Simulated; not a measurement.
`CCCCCCCCCCCC` with charge +1. Total charge 1; doublet. Geometry PBE-D4/def2-SVP, that of the neutral singlet; atoms count from 1.

Cartesian coordinates in Å:
```
C -2.4816 -4.2158 -1.4272
C -3.1190 -3.1628 -2.3361
C -3.7835 -1.9951 -1.5887
C -2.8608 -1.1818 -0.6684
C -1.6798 -0.5144 -1.3838
C -0.8524 0.4365 -0.5077
C -0.1062 -0.2447 0.6464
C 0.7238 0.7049 1.5213
C 1.9136 1.3647 0.8156
C 2.7600 2.2474 1.7366
C 3.9511 2.9121 1.0396
C 4.7941 3.7861 1.9687
H -2.0830 -5.0689 -2.0129
H -1.6375 -3.8012 -0.8381
H -3.2183 -4.6241 -0.7031
H -3.8858 -3.6480 -2.9781
H -2.3534 -2.7696 -3.0408
H -4.6294 -2.3922 -0.9840
H -4.2421 -1.3092 -2.3357
H -2.4877 -1.8330 0.1519
H -3.4659 -0.3941 -0.1663
H -1.0048 -1.2930 -1.8051
H -2.0684 0.0499 -2.2610
H -1.5187 1.2274 -0.0920
H -0.1228 0.9687 -1.1553
H 0.5586 -1.0374 0.2316
H -0.8363 -0.7748 1.2949
H 1.1020 0.1431 2.4040
H 0.0589 1.4972 1.9353
H 1.5572 1.9772 -0.0422
H 2.5586 0.5731 0.3696
H 3.1288 1.6386 2.5939
H 2.1134 3.0338 2.1892
H 3.5791 3.5224 0.1861
H 4.5915 2.1240 0.5835
H 5.6470 4.2528 1.4354
H 5.2106 3.1948 2.8111
H 4.1890 4.6051 2.4116
```

Problem. Estimate the Mulliken populations of the heavy atoms from the PBE0/def2-SVP orbitals of the program.

Solution. 
```json
{"atom": "C1", "charge (e)": "-0.11", "spin (α − β)": "0.01"}
{"atom": "C2", "charge (e)": "-0.13", "spin (α − β)": "0.02"}
{"atom": "C3", "charge (e)": "-0.08", "spin (α − β)": "0.03"}
{"atom": "C4", "charge (e)": "-0.11", "spin (α − β)": "0.07"}
{"atom": "C5", "charge (e)": "-0.08", "spin (α − β)": "0.06"}
{"atom": "C6", "charge (e)": "-0.10", "spin (α − β)": "0.04"}
{"atom": "C7", "charge (e)": "-0.09", "spin (α − β)": "0.05"}
{"atom": "C8", "charge (e)": "-0.06", "spin (α − β)": "0.05"}
{"atom": "C9", "charge (e)": "-0.10", "spin (α − β)": "0.07"}
{"atom": "C10", "charge (e)": "-0.10", "spin (α − β)": "0.05"}
{"atom": "C11", "charge (e)": "-0.12", "spin (α − β)": "0.05"}
{"atom": "C12", "charge (e)": "-0.08", "spin (α − β)": "0.03"}
```
Mulliken values depend strongly on the basis.

Problem. Where does the spin sit?

Solution. Summed by element: C 0.54, H 0.46, of 1 unpaired in all. Largest on single atoms: H25 0.08, H27 0.07, C9 0.07.

Problem. And the Mayer bond orders between heavy atoms (over 0.3)?

Solution. C1–C2 1.07 (1.53 Å); C2–C3 1.08 (1.54 Å); C3–C4 1.09 (1.54 Å); C4–C5 0.97 (1.53 Å); C5–C6 1.10 (1.54 Å); C6–C7 1.05 (1.53 Å); C7–C8 1.08 (1.53 Å); C8–C9 1.00 (1.53 Å); C9–C10 1.08 (1.53 Å); C10–C11 1.00 (1.53 Å); C11–C12 1.09 (1.53 Å).
